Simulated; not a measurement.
C33H36⁺, a nanocrystal cut from hexagonal diamond. Total charge 1; doublet. Geometry PBE-D4/def2-SVP, that of the neutral singlet; atoms count from 1.

```xyz
69

C    -1.384   -2.697   -0.626
C    -2.252   -1.480   -0.274
C    -1.676   -2.514    2.005
C    -2.435   -1.389    1.285
C    -1.379   -0.261   -2.353
C    -1.591   -0.179   -0.814
C    -2.455    1.057   -0.436
C    -1.893   -0.039    1.771
C    -2.637    1.136    1.124
C    -1.788    2.342   -0.947
C    -2.074    2.449    1.688
C    -0.014   -2.533    0.045
C    -0.193   -2.442    1.606
C     0.900   -1.315   -2.045
C     0.108   -0.164   -2.703
C     0.696   -1.256   -0.485
C    -0.197   -0.024   -0.130
C     0.382   -1.107    2.101
C    -0.385    0.061    1.443
C     0.701    1.172   -2.204
C     0.492    1.279   -0.646
C    -0.416    2.484   -0.275
C     0.180    1.410    1.940
C    -0.594    2.563    1.287
C     2.381   -1.210   -2.436
C     2.063   -1.070    0.226
C     1.875   -0.985    1.778
C     2.939    0.115   -1.898
C     2.183    1.255   -2.593
C     2.740    0.198   -0.343
C     1.864    1.403    0.068
C     2.404    0.342    2.337
C     1.677    1.486    1.621
H    -1.872   -3.636   -0.298
H    -1.275   -2.801   -1.722
H    -3.246   -1.576   -0.762
H    -2.109   -3.507    1.772
H    -1.772   -2.385    3.104
H    -3.516   -1.447    1.534
H    -1.795   -1.206   -2.757
H    -1.936    0.548   -2.869
H    -3.447    0.932   -0.922
H    -2.011    0.022    2.876
H    -3.716    1.052    1.375
H    -1.686    2.323   -2.049
H    -2.422    3.225   -0.735
H    -2.657    3.323    1.336
H    -2.159    2.446    2.796
H     0.633   -3.403   -0.205
H     0.366   -3.269    2.091
H     0.504   -2.280   -2.427
H     0.236   -0.224   -3.807
H     0.240   -1.039    3.203
H     0.161    2.006   -2.700
H     0.087    3.407   -0.639
H     0.040    1.460    3.044
H    -0.178    3.523    1.658
H     2.477   -1.242   -3.542
H     2.955   -2.077   -2.051
H     2.691   -1.955    0.001
H     2.409   -1.833    2.257
H     4.022    0.187   -2.130
H     2.285    1.162   -3.696
H     2.609    2.243   -2.327
H     3.740    0.308    0.122
H     2.347    2.342   -0.273
H     2.207    0.396    3.429
H     3.502    0.422    2.213
H     2.065    2.462    1.983
```

Single mean-field runs in def2-SVP are fitted with def2-universal-jkfit.

(1) Estimate the Mulliken populations of the heavy atoms from the PBE0/def2-SVP orbitals of the program.

(2) Where does the spin sit?

(3) And the Mayer bond orders between bonded heavy atoms (over 0.3, the first 40 of 48)?

Results:

(1) 
```json
{"atom": "C1", "charge (e)": "0.17", "spin (α − β)": "0.02"}
{"atom": "C2", "charge (e)": "-0.07", "spin (α − β)": "0.00"}
{"atom": "C3", "charge (e)": "0.18", "spin (α − β)": "0.02"}
{"atom": "C4", "charge (e)": "-0.09", "spin (α − β)": "0.00"}
{"atom": "C5", "charge (e)": "0.22", "spin (α − β)": "0.01"}
{"atom": "C6", "charge (e)": "-0.25", "spin (α − β)": "0.08"}
{"atom": "C7", "charge (e)": "-0.07", "spin (α − β)": "0.00"}
{"atom": "C8", "charge (e)": "0.05", "spin (α − β)": "0.06"}
{"atom": "C9", "charge (e)": "-0.09", "spin (α − β)": "0.00"}
{"atom": "C10", "charge (e)": "0.17", "spin (α − β)": "0.02"}
{"atom": "C11", "charge (e)": "0.18", "spin (α − β)": "0.02"}
{"atom": "C12", "charge (e)": "-0.06", "spin (α − β)": "0.02"}
{"atom": "C13", "charge (e)": "-0.09", "spin (α − β)": "0.01"}
{"atom": "C14", "charge (e)": "-0.10", "spin (α − β)": "0.01"}
{"atom": "C15", "charge (e)": "-0.08", "spin (α − β)": "0.02"}
{"atom": "C16", "charge (e)": "-0.20", "spin (α − β)": "0.04"}
{"atom": "C17", "charge (e)": "-0.13", "spin (α − β)": "0.06"}
{"atom": "C18", "charge (e)": "0.05", "spin (α − β)": "0.04"}
{"atom": "C19", "charge (e)": "-0.35", "spin (α − β)": "0.03"}
{"atom": "C20", "charge (e)": "-0.10", "spin (α − β)": "0.01"}
{"atom": "C21", "charge (e)": "-0.20", "spin (α − β)": "0.04"}
{"atom": "C22", "charge (e)": "-0.06", "spin (α − β)": "0.02"}
{"atom": "C23", "charge (e)": "0.05", "spin (α − β)": "0.04"}
{"atom": "C24", "charge (e)": "-0.09", "spin (α − β)": "0.01"}
{"atom": "C25", "charge (e)": "0.17", "spin (α − β)": "0.02"}
{"atom": "C26", "charge (e)": "0.02", "spin (α − β)": "0.05"}
{"atom": "C27", "charge (e)": "-0.06", "spin (α − β)": "0.02"}
{"atom": "C28", "charge (e)": "-0.18", "spin (α − β)": "0.00"}
{"atom": "C29", "charge (e)": "0.17", "spin (α − β)": "0.02"}
{"atom": "C30", "charge (e)": "0.00", "spin (α − β)": "0.01"}
{"atom": "C31", "charge (e)": "0.02", "spin (α − β)": "0.05"}
{"atom": "C32", "charge (e)": "0.19", "spin (α − β)": "0.01"}
{"atom": "C33", "charge (e)": "-0.06", "spin (α − β)": "0.02"}
```
Mulliken values and Mayer orders depend strongly on the basis.

(2) Summed by element: C 0.78, H 0.22, of 1 unpaired in all. Largest on single atoms: C6 0.08, C8 0.06, C17 0.06.

(3) C1–C2 1.08 (1.54 Å); C1–C12 1.06 (1.53 Å); C2–C4 0.95 (1.57 Å); C2–C6 0.99 (1.56 Å); C3–C4 1.09 (1.54 Å); C3–C13 1.07 (1.54 Å); C4–C8 1.02 (1.53 Å); C5–C6 1.00 (1.56 Å); C5–C15 1.06 (1.53 Å); C6–C7 0.99 (1.56 Å); C6–C17 0.87 (1.56 Å); C7–C9 0.95 (1.57 Å); C7–C10 1.08 (1.54 Å); C8–C9 1.02 (1.53 Å); C8–C19 0.95 (1.55 Å); C9–C11 1.09 (1.54 Å); C10–C22 1.06 (1.53 Å); C11–C24 1.07 (1.54 Å); C12–C13 0.96 (1.57 Å); C12–C16 1.00 (1.55 Å); C13–C18 1.02 (1.53 Å); C14–C15 1.02 (1.54 Å); C14–C16 0.90 (1.58 Å); C14–C25 1.08 (1.53 Å); C15–C20 1.02 (1.54 Å); C16–C17 0.96 (1.56 Å); C16–C26 0.98 (1.55 Å); C17–C19 0.81 (1.59 Å); C17–C21 0.96 (1.56 Å); C18–C19 0.99 (1.54 Å); C18–C27 0.99 (1.53 Å); C19–C23 0.99 (1.54 Å); C20–C21 0.90 (1.58 Å); C20–C29 1.08 (1.53 Å); C21–C22 1.00 (1.55 Å); C21–C31 0.98 (1.55 Å); C22–C24 0.96 (1.57 Å); C23–C24 1.02 (1.53 Å); C23–C33 0.99 (1.53 Å); C25–C28 1.09 (1.53 Å).
